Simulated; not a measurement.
Program: an electronic-structure code.

The input (input.yaml):

```yaml
crystal:
  periodic: [false, false, false]
  atoms:
    - { symbol: B, position_ang: [-0.000202, 0.289413, 0.033564] }
    - { symbol: Cl, position_ang: [0.000331, 0.516588, 1.800938] }
    - { symbol: Cl, position_ang: [1.51972, 0.31273, -0.823587] }
    - { symbol: Cl, position_ang: [-1.525436, 0.234966, -0.812669] }
    - { symbol: F, position_ang: [0.068374, -2.304958, 0.71686] }
    - { symbol: H, position_ang: [0.057515, -1.777941, 1.495595] }
basis:
  gaussian: { orbitals: def2-SVP }
hamiltonian:
  xc: pbe
  dispersion: d4
neb:
  order_check: false
  images: 9
  f_tol: 0.05
  max_iterations: 8
  final_atoms:
    - { symbol: B, position_ang: [0.01695498, -0.4857543, -0.57713893] }
    - { symbol: Cl, position_ang: [0.0153049, 0.06488937, 2.70457819] }
    - { symbol: Cl, position_ang: [1.52715592, 0.30312677, -0.97675695] }
    - { symbol: Cl, position_ang: [-1.53383093, 0.22530357, -0.96724672] }
    - { symbol: F, position_ang: [0.04938133, -1.691514, -0.00939639] }
    - { symbol: H, position_ang: [0.04533579, -1.14525341, 2.23666181] }
  initial_path: idpp
  optimiser: cg
```

Launched with:

```bash
$ dft run input.yaml --threads 2 --pin off --max-ram 3072MiB --backend cpu --events-out ev --progress --plain --runs-dir out
```

Does this input run?

The input was rejected before any iteration.

```
Error: YAML parse error: error: line 28 column 14: unknown variant `cg`, expected one of quadratic_models, fire, lbfgs
  --> <input>:28:14
   |
26 |     - { symbol: H, position_ang: [0.04533579, -1.14525341, 2.23666181] }
27 |   initial_path: idpp
28 |   optimiser: cg
   |              ^ unknown variant `cg`, expected one of quadratic_models, fire, lbfgs
```

The PBE-D4/def2-SVP path search behind this (6 atoms in its input) lasted 0.04 s of wall time on 2 threads of Arm Neoverse N1. The host was shared, so the time is rough. The program was a development build.
